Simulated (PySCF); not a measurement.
## Levels of Md⁶⁴⁺ from EOM-EA-GCCSD

Reference: closed-shell Md⁶⁵⁺, [Kr]; one electron is added. Calculated with PySCF 2.14, two-component X2C-1e with screened spin-orbit coupling, an uncontracted even-tempered set (17 s from 5.3 bohr⁻², ratio 2.6; 16 p from 6.9 bohr⁻², ratio 2.6; 11 d from 6.9 bohr⁻², ratio 2.6; 5 f from 7.1 bohr⁻², ratio 2.8); frozen [Ar] 3d10; the 110 highest virtual spinors dropped; of the others 74 kept and the rest restored at second order. No Breit or QED terms. Binding energies in eV.

```csv
level,Koopmans
4d3/2,4372.0
4d5/2,4272.4
```

Problem. How does correlation move these levels?

Solution. 4d3/2: second order 4373.9, EOM-CCSD 4373.8; 4d5/2: second order 4274.1, EOM-CCSD 4274.0.

For comparison, the ionisation energy of Md⁶⁴⁺ is 4371 ± 24 eV (theoretical estimate listed by NIST; NIST Atomic Spectra Database, ionization energies).

Time and hardware: the PySCF run behind this took 8.3 s of wall time on one thread of Arm Neoverse V2. The host was shared with other jobs. Work shared with other runs, such as the integrals, isn't counted.
